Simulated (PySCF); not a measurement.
Precursor series W OH-CH3. Isolated molecules, 0 K electronic values unless said otherwise. One relaxed conformer stands for each flexible species; it need not be the lowest.

Computed with B3LYP-D3(BJ)/def2-TZVP // BP86-D3(BJ)/def2-SVP run with PySCF 2.14.0. All candidates: neutral, multiplicity 1. B3LYP has the VWN-RPA correlation part, as in Gaussian. 

The HOMO–LUMO gap comes out as 4.99 eV and the LUMO is -2.40 eV. The HOMO is -7.40 eV.

### Question
Identify which member has these values.
(A) [W(OH)4(CH3)2]
(B) [W(CH3)6]
(C) [W(OH)5(CH3)]
(D) [W(OH)6]

### Answer
A, [W(OH)4(CH3)2]. The others give [W(OH)6]: 5.49 eV, -3.07 eV, -8.56 eV; [W(OH)5(CH3)]: 5.10 eV, -2.70 eV, -7.80 eV; [W(CH3)6]: 4.60 eV, -2.24 eV, -6.84 eV
